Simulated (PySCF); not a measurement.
These are PBE0-D3(BJ)/def2-TZVP // PBE0-D3(BJ)/def2-SVP run with PySCF 2.14.0 values and carry that method's errors. All species are isolated molecules in the gas phase. One relaxed conformer stands for a flexible species; it need not be the lowest. Delta-SCF ions had no search for a lower state. 

Reference species (SMILES): `[I][Ga]([I])[I]` (neutral, multiplicity 1).

```yaml
vertical ionisation energy (Delta-SCF): 9.43 eV
HOMO: -7.78 eV
S1 oscillator strength: 0.000
```

Changed species: `C[N](C)[Ga]([N](C)C)[N](C)C` (0 of 3 N(CH3)2 replaced by I; the reference has 3 of 3 N(CH3)2 replaced by I).

Question: What does the change do to the vertical ionisation energy (Delta-SCF), HOMO and S1 oscillator strength?

Answer: the vertical ionisation energy (Delta-SCF) decreases by 2.15 eV, to 7.28 eV; the HOMO rises by 2.00 eV, to -5.78 eV; the S1 oscillator strength hardly moves.
